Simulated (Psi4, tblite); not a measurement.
Two rigid molecules brought together: ClF ··· C6H6 (SMILES FCl and c1ccccc1). Monomers: optimised at B3LYP-D3(BJ) (def2-TZVP), held rigid. Orientation: a higher rigid-body minimum at GFN2-xTB. The monomers approach along the line of their centres of mass (distance R); nothing else relaxes.

Geometry at R = 3.28 Å (first 2 atoms: monomer A):
```
14

F      0.8205     0.0000     0.0000
Cl    -0.8205     0.0000     0.0000
C     -0.3750     1.1275    -3.2180
C      0.1543    -0.1560    -3.2922
C     -0.6875    -1.2597    -3.2121
C     -2.0577    -1.0807    -3.0579
C     -2.5870     0.2029    -2.9836
C     -1.7452     1.3065    -3.0637
H      0.2796     1.9873    -3.2803
H      1.2210    -0.2959    -3.4123
H     -0.2759    -2.2591    -3.2699
H     -2.7124    -1.9405    -2.9956
H     -3.6537     0.3428    -2.8636
H     -2.1569     2.3060    -3.0060
``` The table gives interaction energies.

```json
[
 {"R / Å": "2.70", "A": "7.16", "B": "34.81", "C": "84.05"},
 {"R / Å": "2.90", "A": "-4.97", "B": "9.92", "C": "46.09"},
 {"R / Å": "3.10", "A": "-9.01", "B": "-1.90", "C": "24.70"},
 {"R / Å": "3.28", "A": "-9.71", "B": "-6.43", "C": "13.79"},
 {"R / Å": "3.45", "A": "-9.40", "B": "-7.88", "C": "7.77"},
 {"R / Å": "3.66", "A": "-8.52", "B": "-7.78", "C": "3.66"},
 {"R / Å": "3.99", "A": "-6.81", "B": "-6.18", "C": "0.90"},
 {"R / Å": "4.27", "A": "-5.39", "B": "-4.69", "C": "0.07"},
 {"R / Å": "4.82", "A": "-3.19", "B": "-2.60", "C": "-0.31"},
 {"R / Å": "5.52", "A": "-1.56", "B": "-1.26", "C": "-0.29"},
 {"R / Å": "6.48", "A": "-0.58", "B": "-0.53", "C": "-0.20"},
 {"R / Å": "7.77", "A": "-0.16", "B": "-0.21", "C": "-0.12"}
]
```

Energies in kJ/mol.

Q: Which curve belongs to which method? The methods are GFN2-xTB in tblite; HF/aug-cc-pVDZ, counterpoise-corrected (Psi4); DF-MP2/aug-cc-pVDZ, frozen core, counterpoise-corrected in Psi4 1.11.

A: A is GFN2-xTB; B is MP2/aug-cc-pVDZ; C is HF/aug-cc-pVDZ.
